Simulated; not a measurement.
CH₄BInOSi. Charge 0, multiplicity 1. In takes the def2 core potential. The bonds changed during the relaxation, so this is another structure than the one it started from.

| atom | x (Å) | y (Å) | z (Å) |
| --- | --- | --- | --- |
| O1 | -1.207 | -1.773 | 2.207 |
| C2 | -0.822 | -1.140 | 1.321 |
| In3 | -1.461 | -0.591 | -1.492 |
| B4 | -0.337 | -0.351 | 0.229 |
| Si5 | 1.210 | 0.875 | 0.203 |
| H6 | -2.311 | -0.712 | -2.956 |
| H7 | 1.330 | 1.484 | -1.158 |
| H8 | 1.088 | 2.008 | 1.165 |
| H9 | 2.510 | 0.200 | 0.482 |

What are the harmonic wavenumbers in cm⁻¹ at PBE0-D4/def2-TZVP (finite differences of forces, unscaled)? (An estimate is asked.)

Computed: 73, 84, 87, 125, 352, 389, 441, 530, 543, 591, 603, 843, 919, 935, 954, 1176, 1871, 2102, 2173, 2193, 2197.

Is this a minimum?

Yes, all 21 modes are real.

Give the ideal-gas thermochemistry at 298.15 K and 1 bar (rigid rotor, harmonic oscillator; point group Cs, symmetry number 1).

Zero-point energy 114.7 kJ/mol; H(298) − E = 137.5 kJ/mol; entropy 380.4 J/(mol·K), of which translation 174.0, rotation 121.9, vibration 84.6; G(298) − E = 24.1 kJ/mol. Modes under 100 cm⁻¹ are hindered rotations or soft bends, so the harmonic entropy is rough.

Wall-clock times of runs on this molecule (9 atoms): PBE0-D4/def2-TZVP relaxation, 37 s; PBE0-D4/def2-TZVP vibrational analysis, 55 s. They ran on 4 threads of AMD EPYC 9R45. The hosts were shared with other jobs. The program was a development build.
